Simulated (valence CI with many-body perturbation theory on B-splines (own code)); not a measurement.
# Pa⁷⁸⁺: calculated level list

Level of theory: configuration interaction combined with many-body perturbation theory (CI+MBPT): three valence electrons over a frozen Dirac-Fock core [Ne], radial functions for each j: 11 s, 11 p, 9 d, 7 f, 5 g, 2 h, 1 i, with the one-electron correlation potential Σ1 (screened to all orders), the two-electron term Σ2, the three-electron term Σ3, Breit, model QED; selected single and double excitations, second order for the rest (own B-spline code, finite nucleus).

The last digits are not significant, and no measured levels were compared; by estimate large intervals hold to a few tenths of a per cent, small ones and those within an open d or f shell to about a per cent.

Levels 1 to 45 of 70, with energies above the lowest level, (3s^2 3p1/2) J=1/2. "Leading %" is the weight of the configuration and term that name the level; weights of strongly mixed levels are sums over their largest components and can fall short. In the jj column 3d3/2^4 stands for four electrons in 3d with j = 3/2. Lifetimes count E1, E2, E3, M1 and M2 decay at the calculated energies, and are blank where another channel may lead or the interval is too uncertain; long ones can be off by a factor of two.

```
No.  Configuration  Term    J  E (× 10³ cm⁻¹)  Leading %  Lifetime  Second component                 Leading jj
  1          3s²3p   ²P°  1/2            0.00        100                                     3s^2 3p1/2 (100 %)
  2          3s3p²    ⁴P  1/2          1921.8         48   14.1 ps     32 % 3s3p² ²S         3s 3p1/2^2 (100 %)
  3          3s²3p   ²P°  3/2          8053.7         99   99.5 ps                            3s^2 3p3/2 (99 %)
  4          3s3p²    ⁴P  3/2          9637.9         86   8.95 ps     10 % 3s3p² ²D      3s 3p1/2 3p3/2 (99 %)
  5          3s3p²    ²D  5/2          9836.0         64   36.5 ps     35 % 3s3p² ⁴P      3s 3p1/2 3p3/2 (99 %)
  6          3s3p²    ²D  3/2           10018         40    290 fs     28 % 3s3p² ²P      3s 3p1/2 3p3/2 (72 %)
  7          3s3p²    ²P  1/2           10156         68   52.4 fs     32 % 3s3p² ⁴P     3s 3p1/2 3p3/2 (100 %)
  8          3s²3d    ²D  3/2           10551         71   37.9 fs     18 % 3s3p² ²D          3s^2 3d3/2 (71 %)
  9         3s3p3d   ⁴F°  3/2           11818         57   3.91 ps   13 % 3s3p3d ²D°      3s 3p1/2 3d3/2 (84 %)
 10            3p³   ²P°  3/2           11991         30    417 fs   19 % 3s3p3d ⁴F°       3p1/2^2 3p3/2 (61 %)
 11         3s3p3d   ⁴F°  5/2           12042         38   20.7 ps   36 % 3s3p3d ²F°     3s 3p1/2 3d3/2 (100 %)
 12          3s²3d    ²D  5/2           12135         98   1.20 ps                            3s^2 3d5/2 (98 %)
 13         3s3p3d   ⁴D°  1/2           12336         54   68.6 fs   40 % 3s3p3d ²P°     3s 3p1/2 3d3/2 (100 %)
 14         3s3p3d   ⁴D°  3/2           12454         25   39.3 fs   22 % 3s3p3d ²P°      3s 3p1/2 3d3/2 (78 %)
 15         3s3p3d   ⁴P°  5/2           13758         38   1.26 ps   32 % 3s3p3d ⁴D°     3s 3p1/2 3d5/2 (100 %)
 16         3s3p3d   ²F°  7/2           13923         39   1.49 ps   38 % 3s3p3d ⁴F°     3s 3p1/2 3d5/2 (100 %)
 17         3s3p3d   ²F°  5/2           14028         50   1.35 ps   24 % 3s3p3d ²D°      3s 3p1/2 3d5/2 (99 %)
 18         3s3p3d   ²P°  3/2           14063         39    602 fs   32 % 3s3p3d ²D°      3s 3p1/2 3d5/2 (97 %)
 19          3p²3d    ²D  3/2           14156         43   4.03 ps     32 % 3p²3d ⁴F       3p1/2^2 3d3/2 (99 %)
 20          3p²3d    ²D  5/2           16049         36   1.19 ps     19 % 3p²3d ⁴D       3p1/2^2 3d5/2 (99 %)
 21          3s3p²    ⁴P  5/2           17805         64    219 fs     36 % 3s3p² ²D         3s 3p3/2^2 (100 %)
 22          3s3p²    ²S  1/2           18205         67   72.1 fs     20 % 3s3p² ⁴P          3s 3p3/2^2 (99 %)
 23          3s3p²    ²P  3/2           18280         58   35.4 fs     32 % 3s3p² ²D          3s 3p3/2^2 (99 %)
 24            3p³   ²D°  5/2           19841         53    155 fs   17 % 3s3p3d ²D°       3p1/2 3p3/2^2 (53 %)
 25            3p³   ⁴S°  3/2           19931         45   55.5 fs      38 % 3p³ ²D°       3p1/2 3p3/2^2 (83 %)
 26         3s3p3d   ⁴P°  1/2           20084         53   74.7 fs      33 % 3p³ ²P°      3s 3p3/2 3d3/2 (67 %)
 27         3s3p3d   ⁴D°  3/2           20106         41   55.1 fs   28 % 3s3p3d ⁴P°      3s 3p3/2 3d3/2 (90 %)
 28            3p³   ²P°  1/2           20145         45   73.0 fs   29 % 3s3p3d ⁴P°      3s 3p3/2 3d3/2 (54 %)
 29         3s3p3d   ²F°  7/2           20175         45   95.2 fs   42 % 3s3p3d ⁴F°      3s 3p3/2 3d3/2 (98 %)
 30            3p³   ²D°  5/2           20195         30   45.6 fs   26 % 3s3p3d ⁴D°      3s 3p3/2 3d3/2 (68 %)
 31         3s3p3d   ²D°  3/2           20498         57   32.1 fs   17 % 3s3p3d ⁴P°      3s 3p3/2 3d3/2 (92 %)
 32         3s3p3d   ²F°  5/2           20611         58   27.3 fs      14 % 3p³ ²D°      3s 3p3/2 3d3/2 (85 %)
 33         3s3p3d   ²P°  1/2           20692         55   25.1 fs      20 % 3p³ ²P°      3s 3p3/2 3d3/2 (78 %)
 34         3s3p3d   ⁴F°  9/2           21597        100    215 ps                       3s 3p3/2 3d5/2 (100 %)
 35         3s3p3d   ²D°  5/2           21828         45    291 fs   39 % 3s3p3d ⁴P°      3s 3p3/2 3d5/2 (99 %)
 36         3s3p3d   ⁴D°  7/2           21907         45    625 fs   44 % 3s3p3d ²F°      3s 3p3/2 3d5/2 (99 %)
 37          3p²3d    ²F  5/2           21911         46    143 fs     34 % 3p²3d ⁴F   3p1/2 3p3/2 3d3/2 (89 %)
 38         3s3p3d   ²D°  3/2           21956         44    347 fs   36 % 3s3p3d ²P°      3s 3p3/2 3d5/2 (98 %)
 39          3p²3d    ⁴F  3/2           22004         41   81.1 fs     25 % 3p²3d ⁴D   3p1/2 3p3/2 3d3/2 (98 %)
 40          3p²3d    ⁴D  1/2           22036         80   69.9 fs     16 % 3p²3d ²P  3p1/2 3p3/2 3d3/2 (100 %)
 41          3p²3d    ²G  7/2           22091         56   80.8 fs     25 % 3p²3d ²F   3p1/2 3p3/2 3d3/2 (98 %)
 42         3s3p3d   ²F°  7/2           22125         70   58.2 fs   19 % 3s3p3d ⁴D°     3s 3p3/2 3d5/2 (100 %)
 43         3s3p3d   ²P°  1/2           22202         83    534 fs    8 % 3s3p3d ⁴D°      3s 3p3/2 3d5/2 (98 %)
 44          3s3d²    ⁴F  3/2           22306         24   48.6 fs     23 % 3p²3d ²D   3p1/2 3p3/2 3d3/2 (62 %)
 45          3p²3d    ²D  5/2           22326         26   54.1 fs     23 % 3p²3d ⁴F   3p1/2 3p3/2 3d3/2 (79 %)
```

The ionisation energy to 3s² ¹S0 of the next ion comes out as 11285 eV (NIST: 11290 ± 120 eV (theoretical)). All 70 levels together are meant to be complete up to 25160 × 10³ cm⁻¹.

Timing: the calculation behind this took 2.7 min of wall time on one thread of AMD EPYC 7R43 (Zen 3). The host was shared with other jobs.
